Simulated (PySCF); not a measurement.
Intended: ClPb, doublet, at a GFN2-xTB geometry (such geometries of metal compounds can be far from the true shape) (the spin is typed, not shown lowest) (core potentials on Pb), PySCF with M062X/def2-SVP.

PySCF was given this input:
```python
from pyscf import gto, scf, dft

mol = gto.M(
    atom='''
Pb   -0.00000000   -0.00000000   -0.43472468
Cl    0.00000000    0.00000000    2.09690730
''',
    basis='def2-svp',
    ecp={'Pb': 'def2-svp'},
    spin=1,
    verbose=5,
)

mf = dft.UKS(mol)
mf.xc = 'm06x2'
mf.kernel()
mf.analyze()
```

What the program printed (banner, timings and long lists left out):

```
                                7.0609770411      -0.066746645076
                                2.1581835375      0.33978760942
                                1.0148541418      0.48523039273
                                0.4463267292      0.29682924018
[INPUT] 2    0    [1    /1   ]  0.175                1

nuclear repulsion = 78.1757690089221
number of shells = 18
number of NR pGTOs = 97
number of NR cGTOs = 44
basis = def2-svp
ecp = {'Pb': 'def2-svp'}

******** <class 'pyscf.dft.uks.UKS'> ********
method = UKS
initial guess = minao
damping factor = 0
level_shift factor = 0
DIIS = <class 'pyscf.scf.diis.CDIIS'>
diis_start_cycle = 1
diis_space = 8
diis_damp = 0
SCF conv_tol = 1e-09
SCF conv_tol_grad = None
SCF max_cycles = 50
direct_scf = True
direct_scf_tol = 1e-13
number electrons alpha = 20  beta = 19
XC library pyscf.dft.libxc version 7.1.2
    S. Lehtola, C. Steigemann, M. J. T. Oliveira, and M. A. L. Marques,  SoftwareX 7, 1–5 (2018)
XC functionals = m06x2
Traceback (most recent call last):
  File "input.py", line 16, in <module>
  File "<string>", line 2, in kernel
  File "site-packages/pyscf/scf/hf.py", line 2089, in scf
  File "site-packages/pyscf/dft/uks.py", line 184, in dump_flags
  File "site-packages/pyscf/dft/rks.py", line 367, in dump_flags
  File "site-packages/pyscf/dft/libxc.py", line 301, in xc_reference
  File "site-packages/pyscf/dft/libxc.py", line 1435, in _get_xc
  File "site-packages/pyscf/dft/libxc.py", line 1426, in _get_system_xc
  File "site-packages/pyscf/dft/libxc.py", line 1279, in __init__
  File "site-packages/pyscf/dft/libxc.py", line 686, in parse_xc
  File "site-packages/pyscf/dft/libxc.py", line 637, in parse_token
KeyError: "LibXCFunctional: name 'M06X2' not found."
```

Find the mistake and give the fix.

The functional is misspelt as m06x2. The program stops before any SCF cycle: `KeyError: "LibXCFunctional: name 'M06X2' not found."`. Mend: type m062x.
```diff
 mf = dft.UKS(mol)
-mf.xc = 'm06x2'
+mf.xc = 'm062x'
 mf.kernel()
```
The mended run converges to -652.82314 Eh.
